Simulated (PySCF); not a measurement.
## Finite-field polarisability of F⁻ (fluorine, charge -1)

[Ne], closed-shell 1S. All numbers are calculated (PySCF 2.14, scalar relativity by spin-free X2C-1e, in aug-cc-pVDZ-DK). Frozen: 1s2. Energy changes in a uniform field (μhartree):

| axis | F (au) | HF | MP2 | CCSD | CCSD(T) |
| --- | --- | --- | --- | --- | --- |
| x | 0.006 | -101.392 | -122.184 | -117.686 | -120.957 |
| x | 0.012 | -405.879 | -489.145 | -471.147 | -484.248 |

Question: Derive α along x at CCSD(T) from the two fields.

Answer: With ΔE = −αF²/2 − γF⁴/24, α = −(16 ΔE(F) − ΔE(2F))/(6F²) = 6.718 bohr³.

Question: And the mean polarisability at each level?

Answer: HF 5.631, MP2 6.786, CCSD 6.536, CCSD(T) 6.718 bohr³.

The polarisability of an anion needs two sets of diffuse s and p functions; this basis lacks them, so these values show the method and not the converged property.

A double-zeta set is small for polarisabilities.
